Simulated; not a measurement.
Reactions of C2H5FSn, SMILES `C=[CH][SnH2][F]`.

Computed with an electronic-structure code on PBE0-D4/def2-TZVP structures; ΔE is electronic, products minus reactants. CCSD(T)/CBS is the MP2 limit (def2-TZVPP, def2-QZVPP) plus CCSD(T) − MP2 in def2-TZVPP, frozen cores. This one scheme is used for every species, atoms too. DFT in def2-TZVPP. B3LYP here is the variant with VWN-RPA as its local correlation; programs differ in this. Open shells (•) are unrestricted, without spin–orbit coupling. Spin–orbit coupling would lower the free atoms: a little for F. def2 core potentials past Kr. For Sn outer-core shells are correlated without core-valence functions, so the limit isn't a true one: a few kJ/mol of doubt a bond, and 10 to 20 or more in all where bonds break to atoms. Each species was taken in one conformer, which may not be the lowest.

```csv
reaction,B3LYP-D4 (kJ/mol),CCSD/CBS(def2) (kJ/mol),PBE-D4 (kJ/mol),CCSD(T)/CBS(def2) (kJ/mol)
`C=[CH][SnH2][F]` + `C[SiH2]F` → `F[SiH2][CH2][SnH2][F]` + `C=C`,-9,-13,-9,-13
`C=[CH][SnH2][F]` + H₂S → `[F][SnH2][SH]` + `C=C`,-81,-78,-81,-77
`C=[CH][SnH2][F]` + `OC(F)(F)F` → `[F][SnH2][O]C(F)(F)F` + `C=C`,-58,-55,-50,-54
`C=[CH][SnH2][F]` → F• + `C=[CH][SnH2]`•,489,506,507,517
`C=[CH][SnH2][F]` + `C=CC` → `C=C[CH2][SnH2][F]` + `C=C`,-4,-3,-4,-3
```

Largest T1 diagnostic: 0.023, for `C=[CH][SnH2]`•.

Wall times of runs on species here (3 to 12 atoms): PBE-D4/def2-TZVPP single point (11 runs), 0.2 to 4.3 s each; PBE0-D4/def2-TZVP vibrational analysis (9 runs), 2.9 s to 3.5 min each. They ran on 2 to 4 threads of various AMD EPYC and Arm Neoverse processors (where recorded). Some hosts were shared, and the program was a development build.
